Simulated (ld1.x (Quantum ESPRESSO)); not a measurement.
# LDA (PZ) TM dataset for No (Z = 102), fully relativistic all-electron reference.

ld1.x (Quantum ESPRESSO) 7.5 was run on this input:

```
&input
   title='No', zed=102., rel=2, dft='PZ', iswitch=3,
   config='[Rn] 5f14 6d0 7s0.5 7p0', rel_dist='average',
   nld=7, rlderiv=4.05, eminld=-3.0, emaxld=5.0, deld=0.02
 /
 &inputp
   pseudotype=2, tm=.true., lloc=1,
   nlcc=.false.,
   file_pseudopw='No.UPF', file_wfcaegen='ae.wfc', file_wfcncgen='nc.wfc', file_beta='beta', file_chi='chi'
 /
4
7S  1  0   0.50   0.00  2.45  2.45  0.0
6D  3  2   0.00   0.00  3.55  3.55  0.0
5F  4  3  14.00   0.00  1.10  1.10  0.0
7P  2  1   0.00   0.00  3.75  3.75  0.0
 &test
   configts(1)='5f14 6d0 7s0.5 7p0'
 /
```

Command:

```bash
ld1.x < No.in > No.out
```

Resulting log (shortened: banner, matrices, multipoles, cross overlaps and the repeated all-electron block are left out):

```
Program LD1 v.7.5
     --------------------------- All-electron run ----------------------------

     No
     dirac relativistic calculation

     atomic number is102.00
     dft =PZ   lsd =0 sic =0 latt =0  beta=0.20 tr2=1.0E-14
     Exchange-correlation= PZ
                           (   1   1   0   0   0   0   0)
     mesh =1299 r(mesh) =  99.48702 a.u. xmin = -7.00 dx = 0.01250
     1 Ry =  13.60569312 eV, c = 137.03599908

     n l j   nl                  e(Ry)          e(Ha)          e(eV)
     Spin orbit split results
     1 0 0.5 1S 1( 2.00)    -11017.5987     -5508.7993   -149902.0667
     2 0 0.5 2S 1( 2.00)     -2143.8040     -1071.9020    -29167.9387
     2 1 0.5 2P 1( 2.00)     -2072.7273     -1036.3637    -28200.8920
     2 1 1.5 2P 1( 4.00)     -1595.4991      -797.7495    -21707.8706
     3 0 0.5 3S 1( 2.00)      -558.4650      -279.2325     -7598.3030
     3 1 0.5 3P 1( 2.00)      -526.4080      -263.2040     -7162.1457
     3 1 1.5 3P 1( 4.00)      -413.4897      -206.7449     -5625.8144
     4 0 0.5 4S 1( 2.00)      -150.7177       -75.3589     -2050.6194
     4 1 0.5 4P 1( 2.00)      -135.9120       -67.9560     -1849.1769
     4 1 1.5 4P 1( 4.00)      -104.9666       -52.4833     -1428.1436
     3 2 1.5 3D 1( 4.00)      -365.3355      -182.6677     -4970.6422
     3 2 2.5 3D 1( 6.00)      -344.0298      -172.0149     -4680.7638
     5 0 0.5 5S 1( 2.00)       -35.4503       -17.7252      -482.3262
     5 1 0.5 5P 1( 2.00)       -29.2826       -14.6413      -398.4100
     5 1 1.5 5P 1( 4.00)       -21.0808       -10.5404      -286.8185
     4 2 1.5 4D 1( 4.00)       -82.2708       -41.1354     -1119.3511
     4 2 2.5 4D 1( 6.00)       -76.8576       -38.4288     -1045.7009
     6 0 0.5 6S 1( 2.00)        -5.5112        -2.7556       -74.9839
     5 2 1.5 5D 1( 4.00)       -12.2412        -6.1206      -166.5497
     5 2 2.5 5D 1( 6.00)       -11.0426        -5.5213      -150.2420
     4 3 2.5 4F 1( 6.00)       -46.9172       -23.4586      -638.3414
     4 3 3.5 4F 1( 8.00)       -45.3953       -22.6976      -617.6345
     6 1 0.5 6P 1( 2.00)        -3.6774        -1.8387       -50.0339
     6 1 1.5 6P 1( 4.00)        -2.4519        -1.2260       -33.3600
     5 3 2.5 5F 1( 6.00)        -1.3320        -0.6660       -18.1230
     5 3 3.5 5F 1( 8.00)        -1.1597        -0.5799       -15.7791
     6 2 1.5 6D 1( 0.00)        -0.7468        -0.3734       -10.1602
     6 2 2.5 6D 1( 0.00)        -0.6922        -0.3461        -9.4174
     7 0 0.5 7S 1( 0.50)        -0.9729        -0.4864       -13.2369
     7 1 0.5 7P 1( 0.00)        -0.6612        -0.3306        -8.9966
     7 1 1.5 7P 1( 0.00)        -0.5420        -0.2710        -7.3739
     Averaged results
     1 0     1S 1( 2.00)    -11017.5987     -5508.7993   -149902.0667
     2 0     2S 1( 2.00)     -2143.8040     -1071.9020    -29167.9387
     2 1     2P 1( 6.00)     -1754.5751      -877.2876    -23872.2110
     3 0     3S 1( 2.00)      -558.4650      -279.2325     -7598.3030
     3 1     3P 1( 6.00)      -451.1292      -225.5646     -6137.9248
     4 0     4S 1( 2.00)      -150.7177       -75.3589     -2050.6194
     4 1     4P 1( 6.00)      -115.2817       -57.6409     -1568.4881
     3 2     3D 1(10.00)      -352.5521      -176.2760     -4796.7152
     5 0     5S 1( 2.00)       -35.4503       -17.7252      -482.3262
     5 1     5P 1( 6.00)       -23.8147       -11.9074      -324.0157
     4 2     4D 1(10.00)       -79.0229       -39.5114     -1075.1610
     6 0     6S 1( 2.00)        -5.5112        -2.7556       -74.9839
     5 2     5D 1(10.00)       -11.5220        -5.7610      -156.7651
     4 3     4F 1(14.00)       -46.0476       -23.0238      -626.5089
     6 1     6P 1( 6.00)        -2.8604        -1.4302       -38.9180
     5 3     5F 1(14.00)        -1.2336        -0.6168       -16.7836
     6 2     6D 1( 0.00)        -0.7140        -0.3570        -9.7145
     7 0     7S 1( 0.50)        -0.9729        -0.4864       -13.2369
     7 1     7P 1( 0.00)        -0.5817        -0.2909        -7.9148

     final scf error:  3.0E-15 reached in  29 iterations

     Etot =  -73587.352305 Ry,  -36793.676153 Ha,-1001206.933202 eV

     Ekin =   96980.815549 Ry,   48490.407775 Ha, 1319491.215183 eV
     Encl = -196393.067331 Ry,  -98196.533665 Ha,-2672063.805588 eV
     Eh   =   26956.669480 Ry,   13478.334740 Ha,  366764.172562 eV
     Exc  =   -1131.770004 Ry,    -565.885002 Ha,  -15398.515359 eV

     normalization and overlap integrals

     s(1S/1S) =  1.000000  <r> =   0.0116  <r2> =    0.0002  r(max) =   0.0066
     s(2S/2S) =  1.000000  <r> =   0.0477  <r2> =    0.0028  r(max) =   0.0408
     s(2P/2P) =  1.000000  <r> =   0.0380  <r2> =    0.0019  r(max) =   0.0291
     s(2P/2P) =  1.000000  <r> =   0.0497  <r2> =    0.0030  r(max) =   0.0388
     s(3S/3S) =  1.000000  <r> =   0.1251  <r2> =    0.0181  r(max) =   0.1165
     s(3P/3P) =  1.000000  <r> =   0.1169  <r2> =    0.0161  r(max) =   0.1081
     s(3P/3P) =  1.000000  <r> =   0.1378  <r2> =    0.0221  r(max) =   0.1271
     s(4S/4S) =  1.000000  <r> =   0.2697  <r2> =    0.0823  r(max) =   0.2592
     s(4P/4P) =  1.000000  <r> =   0.2666  <r2> =    0.0811  r(max) =   0.2528
     s(4P/4P) =  1.000000  <r> =   0.3063  <r2> =    0.1066  r(max) =   0.2938
     s(3D/3D) =  1.000000  <r> =   0.1180  <r2> =    0.0164  r(max) =   0.0978
     s(3D/3D) =  1.000000  <r> =   0.1240  <r2> =    0.0179  r(max) =   0.1028
     s(5S/5S) =  1.000000  <r> =   0.5450  <r2> =    0.3325  r(max) =   0.5221
     s(5P/5P) =  1.000000  <r> =   0.5605  <r2> =    0.3533  r(max) =   0.5353
     s(5P/5P) =  1.000000  <r> =   0.6438  <r2> =    0.4658  r(max) =   0.6065
     s(4D/4D) =  1.000000  <r> =   0.2993  <r2> =    0.1032  r(max) =   0.2794
     s(4D/4D) =  1.000000  <r> =   0.3105  <r2> =    0.1108  r(max) =   0.2901
     s(6S/6S) =  1.000000  <r> =   1.2064  <r2> =    1.6294  r(max) =   1.0915
     s(5D/5D) =  1.000000  <r> =   0.7007  <r2> =    0.5581  r(max) =   0.6457
     s(5D/5D) =  1.000000  <r> =   0.7290  <r2> =    0.6043  r(max) =   0.6620
     s(4F/4F) =  1.000000  <r> =   0.2922  <r2> =    0.0991  r(max) =   0.2405
     s(4F/4F) =  1.000000  <r> =   0.2975  <r2> =    0.1026  r(max) =   0.2435
     s(6P/6P) =  1.000000  <r> =   1.3458  <r2> =    2.0436  r(max) =   1.1913
     s(6P/6P) =  1.000000  <r> =   1.6428  <r2> =    3.0541  r(max) =   1.4191
     s(5F/5F) =  1.000000  <r> =   1.0342  <r2> =    1.3234  r(max) =   0.7788
     s(5F/5F) =  1.000000  <r> =   1.0781  <r2> =    1.4525  r(max) =   0.7985
     s(6D/6D) =  1.000000  <r> =   2.6719  <r2> =    8.4006  r(max) =   2.0648
     s(6D/6D) =  1.000000  <r> =   2.8495  <r2> =    9.5366  r(max) =   2.1980
     s(7S/7S) =  1.000000  <r> =   3.2321  <r2> =   11.6922  r(max) =   2.8577
     s(7P/7P) =  1.000000  <r> =   3.9387  <r2> =   17.4153  r(max) =   3.4471
     s(7P/7P) =  1.000000  <r> =   4.6166  <r2> =   23.8641  r(max) =   4.1063

     ------------------------ End of All-electron run ------------------------

     --------------------- Generating NC pseudopotential ---------------------

      Generating local pot.: lloc=1, j= 0.50, matching radius rcloc =   3.7500

      Generating local pot.: lloc=1, j= 1.50, matching radius rcloc =   3.7500

     Fully relativistic calculation: |psi|^2

     Wfc 7S LC norm =  0.99994325 SC norm =  0.00005570 missing  0.00000105

     Wfc 6D LC norm =  0.99992162 SC norm =  0.00007834 missing  0.00000004

     Wfc 6D LC norm =  0.99993282 SC norm =  0.00006566 missing  0.00000152

     Wfc 5F LC norm =  0.99941573 SC norm =  0.00058427 missing  0.00000000

     Wfc 5F LC norm =  0.99945142 SC norm =  0.00054856 missing  0.00000002

      Wfc   7S  rcut= 2.460  Using Troullier-Martins method

      Wfc   6D  rcut= 3.579  Using Troullier-Martins method

      Wfc   6D  rcut= 3.579  Using Troullier-Martins method

      Wfc   5F  rcut= 1.105  Using Troullier-Martins method

      Wfc   5F  rcut= 1.105  Using Troullier-Martins method

     ------------------- End of pseudopotential generation -------------------

     Computing logarithmic derivative in   4.03012

       Warning: n=4, l=3 expected 0 nodes, found 1
       Setting wfc to zero for this iteration
       (This warning will only be printed once per wavefunction)

     Computing logarithmic derivative in   4.03012
     Computing the partial wave expansion
     R is outside the sphere for l=    0 j= 0.50
       no projector for channel:   1
       no projector for channel:   1
     R is outside the sphere for l=    2 j= 1.50
     R is outside the sphere for l=    2 j= 2.50
     R is outside the sphere for l=    3 j= 2.50
     R is outside the sphere for l=    3 j= 3.50

     ---------------------- Testing the pseudopotential ----------------------

     No
     dirac relativistic calculation

     atomic number is102.00   valence charge is 16.00
     dft =PZ   lsd =0 sic =0 latt =0  beta=0.20 tr2=1.0E-14
     mesh =1299 r(mesh) =  99.48702 xmin = -7.00 dx = 0.01250

     n l  j  nl             e AE (Ry)       e PS (Ry)    De AE-PS (Ry)
     4 3 2.5 5F   1( 6.00)       -1.33201       -1.33179       -0.00022
     4 3 3.5 5F   1( 8.00)       -1.15974       -1.15980        0.00006
     3 2 1.5 6D   1( 0.00)       -0.74676       -0.74676       -0.00000
     3 2 2.5 6D   1( 0.00)       -0.69216       -0.69217        0.00000
     1 0 0.5 7S   1( 0.50)       -0.97290       -0.97290        0.00000
     2 1 0.5 7P   1( 0.00)       -0.66123       -0.19837       -0.46286  !
     2 1 1.5 7P   1( 0.00)       -0.54197       -0.57312        0.03115  !

     eps = 6.2E-15  iter = 11

     Etot =  -73587.352305 Ry,  -36793.676153 Ha,-1001206.933202 eV
     Etotps =  -184.056962 Ry,     -92.028481 Ha,   -2504.222539 eV

     Ekin =     286.458590 Ry,     143.229295 Ha,    3897.467663 eV
     Encl =    -325.844462 Ry,    -162.922231 Ha,   -4433.339752 eV
     Ehrt =     173.308591 Ry,      86.654295 Ha,    2357.983500 eV
     Ecxc =     -22.277203 Ry,     -11.138601 Ha,    -303.096784 eV
     Epseu=    -295.702478 Ry,    -147.851239 Ha,   -4023.237166 eV

     ---------------------- End of pseudopotential test ----------------------
```

Generation and configuration tests took about 2.7 s on one core of a shared server CPU.
